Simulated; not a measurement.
A geometry optimisation of C4H2Cl2Ti with PBE0-D4/def2-SVP

The starting geometry of this gas-phase triplet was optimised with GFN2-xTB.

```
atom    x (Å)    y (Å)    z (Å)
   C   0.1350  -1.6003   1.1989
   C   0.0509  -0.5483   0.5769
   C  -0.2420   0.8625   0.4495
   C  -0.5934   1.9124   0.9875
  Cl  -1.1630  -0.3531  -2.8372
  Cl   2.3751   0.4930  -2.0179
  Ti   0.3682   0.1167  -1.4470
   H   0.2439  -2.5574   1.6298
   H  -0.8764   2.8856   1.2815
```

Question: Where would you expect an optimisation with PBE0-D4/def2-SVP to take it?

Answer: A new bond forms, giving a structure given below by its coordinates. Distances that change by over a tenth: C3–Ti7 (2.13 → 3.04 Å). Contacts that close: C1–Ti7 (3.16 → 2.12 Å).

The energy falls by 1.79 eV over 30 steps:

```
step  E − E(last) (eV)
   1             1.794
   4             1.323
   7             0.664
  11             0.105
  14             0.045
  17             0.023
  20             0.015
  24             0.001
  27             0.000
  30             0.000
```

Final geometry (Å):

```xyz
9

C     0.1177   -1.4465    0.4971
C    -0.1168   -0.2255    0.7655
C    -0.3395    1.0823    1.0491
C    -0.5299    2.2738    1.2649
Cl   -0.9255   -1.4190   -2.9286
Cl    2.2528    0.6233   -1.8145
Ti    0.4184   -0.5510   -1.3979
H     0.1154   -2.4460    0.9334
H    -0.6943    3.3197    1.4534
```

The end wasn't checked by frequencies. Open shells are spin-unrestricted. The triplet needn't be the ground state. Run with an electronic-structure code, 10 min on 2 threads of Arm Neoverse V2 (shared host).
